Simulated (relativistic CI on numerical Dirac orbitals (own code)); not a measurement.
Method of calculation: Dirac-Coulomb-Breit CI, orbitals from a KLI potential per configuration, model QED (radiative potential, 1s self-energy scaled to tabulated hydrogen-like ionisation energies up to Z = 110 and extrapolated), unscaled Slater integrals (own radial code, finite nucleus).

The strongest absorption lines from the ground level of an ion, among the configurations computed and to levels below about 544 eV (vacuum wavelength in nm, gf): 2.3034 (0.036), 2.3084 (0.042), 2.3140 (0.043), 2.3379 (10), 2.3400 (0.094), 2.4401 (6.7), 2.5259 (0.036), 2.5416 (0.96).

**Question.** Which ion is it?
A. Rg57+
B. Md45+
C. Sg50+
D. Rg55+

**Answer.** D. Rg55+ has 56 electrons and the ground level 4s²4p⁶4d¹⁰4f¹⁰ ⁵I8; the strongest line goes to 4s²4p⁶4d⁹4f¹¹ ⁵H°7. The pattern of lines fixes the number of electrons, and along that sequence the line energies rise steadily with the charge (about as its square where n changes within one kind of shell, about linearly where n is kept but much faster in heavy ions where fine structure, which grows about as Z⁴, sets the gap, and irregularly where shells cross), which fixes Z. Configurations outside the model, such as inner-shell arrays, can give stronger lines. At this charge energies of transitions that change n are usually good to better than 1 %, and those within a shell (Δn = 0) to a few per cent.

LS names give the leading component of a level, which can be under half, so a name can repeat, a term be missing and a line seem to break the LS rules.

Time and hardware: the calculation behind this took 1.5 s (wall time) on one thread (processor not recorded).
